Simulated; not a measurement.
The bohrium ion Bh2+, 105 electrons, occupied as [Rn] 5f14 6d4 7s1 (the NIST ground configuration).

Calculated with a radial shooting solver on a logarithmic mesh with Libxc functionals: scalar-relativistic Kohn-Sham, LDA (Slater exchange, Perdew-Wang correlation), spin-polarised, spherical densities, finite nucleus; open shells are filled with parallel spins first (spin-orbit coupling, left out, can overturn this in heavy ions); Fermi nuclear charge, rms radius 5.97 fm (estimated from 0.836 A^(1/3) + 0.57 fm); hard spherical wall at 8 bohr.

Energy parts (eV):
| part | energy |
|---|---|
| total | -1128165.96 |
| kinetic | 1438224.03 |
| electron-nucleus | -2956165.27 |
| Hartree | 406249.49 |
| exchange-correlation | -16474.20 |

Orbitals (lengths in bohr, moments of r in powers of bohr):
orbital  occ.  eigenvalue (eV)      <r^2>       <r^4>      <r>
1s up       1        -169761.2  0.0001651   8.325e-08  0.01070
1s down     1        -169761.2  0.0001651   8.325e-08  0.01070
2s up       1        -33811.97   0.002415  0.00001046  0.04486
2s down     1        -33811.86   0.002415  0.00001046  0.04486
2p up       3        -26224.46   0.002398  0.00001161  0.04412
2p down     3        -26224.36   0.002398  0.00001161  0.04412
3s up       1        -8952.101    0.01561   0.0003698   0.1166
3s down     1        -8952.048    0.01561   0.0003698   0.1166
3p up       3        -6912.563    0.01809   0.0005124   0.1247
3p down     3        -6912.510    0.01809   0.0005124   0.1247
3d up       5        -5547.271    0.01533   0.0004076   0.1146
3d down     5        -5547.192    0.01533   0.0004076   0.1146
4s up       1        -2496.503    0.07005    0.006990   0.2491
4s down     1        -2496.406    0.07005    0.006989   0.2491
4p up       3        -1834.956    0.08642     0.01079   0.2759
4p down     3        -1834.860    0.08642     0.01079   0.2759
4d up       5        -1315.132    0.09316     0.01314   0.2848
4d down     5        -1315.022    0.09316     0.01314   0.2848
4f up       7        -813.6094    0.08551     0.01241   0.2721
4f down     7        -813.5069    0.08551     0.01240   0.2720
5s up       1        -626.7935     0.2754      0.1054   0.4962
5s down     1        -626.5887     0.2754      0.1054   0.4962
5p up       3        -409.0915     0.3640      0.1873   0.5695
5p down     3        -408.8933     0.3639      0.1871   0.5694
5d up       5        -224.2892     0.4780      0.3386   0.6492
5d down     5        -224.0588     0.4773      0.3372   0.6488
5f up       7         -55.2434     0.8183       1.216   0.8323
5f down     7         -54.6967     0.8042       1.158   0.8262
6s up       1        -116.9794      1.238       2.174    1.053
6s down     1        -115.9488      1.224       2.121    1.048
6p up       3         -63.3446      1.979       5.768    1.328
6p down     3         -61.4617      1.939       5.532    1.315
6d up       4         -22.9343      4.406       31.52    1.962
6d down     0         -20.1339      4.471       33.65    1.968
6f up       0          -4.2255      18.67       465.9    4.131
6f down     0          -3.0440      21.25       578.7    4.435
7s up       1         -24.0983      7.174       73.48    2.540
7s down     0         -21.3261      7.587       83.85    2.606
7p up       0         -14.3658      12.30       210.4    3.331
7p down     0         -12.5180      13.60       256.2    3.506
7d up       0          -5.9585      21.65       598.8    4.442
7d down     0          -5.1521      22.89       659.7    4.578

The highest occupied level is 6d up at -22.934 eV. The electron density at the nucleus is 2.554e+07 e/bohr^3 (large components only).

The run behind this needed 0.36 s (wall time) on one thread (processor not recorded).
